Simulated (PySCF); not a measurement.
**19F chemical shifts**

Theory: NMR shieldings at PBE0/pcSseg-1/GIAO, coordinates at the GFN2-xTB level, in PySCF 2.14.0 with density-fitted response routines (non-relativistic Hamiltonian, averaged over atoms made equivalent by symmetry, fast rotation or ring inversion, in vacuum, a single conformation).

Shieldings were converted by a linear fit to measured shifts: 19F (scatter 6.0 ppm rms, 7.0 ppm with the 5 outliers that the fit left out vs CFCl3, solution or neat liquid, with a term for F on sp3 carbon). Occasional misses reach two or three times the rms, and more in compound classes unlike the fitted ones.

Give the 19F shifts of `C=C(F)CNC=O`, `FC(F)[C@@H]1C=CC(=S)C1`, `FC(F)(F)SC(F)(F)F`, `O=Cc1pcpcc1F`.

## Answers


| compound | environment | δ (ppm) |
| --- | --- | --- |
| C=C(F)CNC=O | vinylic fluorine | -98.0 |
| [F:1][CH:2]([F:3])[C@@H:4]1[CH:5]=[CH:6][C:7](=[S:8])[CH2:9]1 | F3: fluorine of a CF2 group | -113.5 |
| [F:1][CH:2]([F:3])[C@@H:4]1[CH:5]=[CH:6][C:7](=[S:8])[CH2:9]1 | F1: fluorine of a CF2 group | -114.3 |
| FC(F)(F)SC(F)(F)F | fluorine of an SCF3 group (×6) | -37.2 |
| O=Cc1pcpcc1F | aryl fluorine | -91.7 |

Cost: 4 timed runs behind this (PBE0/pcSseg-1 NMR shielding; inputs of 9 to 15 atoms) took 15 to 47 s of wall time each, on one thread of Arm Neoverse V2 or Intel Xeon (where recorded). Some hosts were shared with other jobs.
